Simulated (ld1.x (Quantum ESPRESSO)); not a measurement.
## LDA (PZ) RRKJ dataset for Au, scalar-relativistic all-electron reference.

The input file (ld1.x (Quantum ESPRESSO) 7.5):

```
&input
   title='Au', zed=79., rel=1, dft='PZ', iswitch=3,
   config='[Xe] 4f14 5d9 6s2 6p0',
   nld=3, rlderiv=2.65, eminld=-7.0, emaxld=5.0, deld=0.02
 /
 &inputp
   pseudotype=2, tm=.false., lloc=0,
   nlcc=.true., new_core_ps=.true.,
   file_pseudopw='Au.UPF', file_wfcaegen='ae.wfc', file_wfcncgen='nc.wfc', file_beta='beta', file_chi='chi'
 /
3
5P  2  1   6.00   0.00  1.05  1.05  0.0
5D  3  2   9.00   0.00  2.10  2.10  0.0
6S  1  0   2.00   0.00  2.45  2.45  0.0
 &test
   configts(1)='5p6 5d9 6s2 6p0'
 /
```

Command:

```bash
ld1.x < Au.in > Au.out
```

Resulting log (shortened: banner, matrices, multipoles, cross overlaps and the repeated all-electron block are left out):

```
[... start of the log left out ...]
     s(2P/2P) =  1.000000  <r> =   0.0643  <r2> =    0.0050  r(max) =   0.0501
     s(3S/3S) =  1.000000  <r> =   0.1840  <r2> =    0.0387  r(max) =   0.1704
     s(3P/3P) =  1.000000  <r> =   0.1852  <r2> =    0.0398  r(max) =   0.1683
     s(4S/4S) =  1.000000  <r> =   0.4073  <r2> =    0.1872  r(max) =   0.3841
     s(4P/4P) =  1.000000  <r> =   0.4339  <r2> =    0.2140  r(max) =   0.4038
     s(3D/3D) =  1.000000  <r> =   0.1677  <r2> =    0.0329  r(max) =   0.1378
     s(5S/5S) =  1.000000  <r> =   0.9244  <r2> =    0.9590  r(max) =   0.8441
     s(5P/5P) =  1.000000  <r> =   1.0680  <r2> =    1.2911  r(max) =   0.9446
     s(4D/4D) =  1.000000  <r> =   0.4586  <r2> =    0.2431  r(max) =   0.4088
     s(4F/4F) =  1.000000  <r> =   0.4985  <r2> =    0.3013  r(max) =   0.3746
     s(5D/5D) =  1.000000  <r> =   1.5660  <r2> =    2.9400  r(max) =   1.1979
     s(6S/6S) =  1.000000  <r> =   2.7406  <r2> =    8.6204  r(max) =   2.2661
     s(6P/6P) =  1.000000  <r> =   4.3823  <r2> =   22.9763  r(max) =   3.2971

     ------------------------ End of All-electron run ------------------------

     --------------------- Generating NC pseudopotential ---------------------

      Generating local pot.: lloc=0, matching radius rcloc =   2.4500

      Computing core charge for nlcc:

       r > 0.77 : true rho core
      Core charge pseudized with two Bessel functions
      Integrated core pseudo-charge :  28.63

      Wfc   5P  rcut= 1.057  Estimated cut-off energy=      157.59 Ry
     l=   1 Node at 0.29172379
      This function has    1 nodes for 0 < r <    1.057

 %%%%%%%%%%%%%%%%%%%%%%%%%%%%%%%%%%%%%%%%%%%%%%%%%%%%%%%%%%%%%%%%%%%%%%%%%%%%%%
     Error in routine compute_phi (1):
     phi has nodes before r_c
 %%%%%%%%%%%%%%%%%%%%%%%%%%%%%%%%%%%%%%%%%%%%%%%%%%%%%%%%%%%%%%%%%%%%%%%%%%%%%%

     stopping ...
```

The run stopped because the RRKJ expansion in Bessel functions gave a pseudo-wave with a node inside its radius.

The run took about 0.73 s on one core of a shared server CPU.
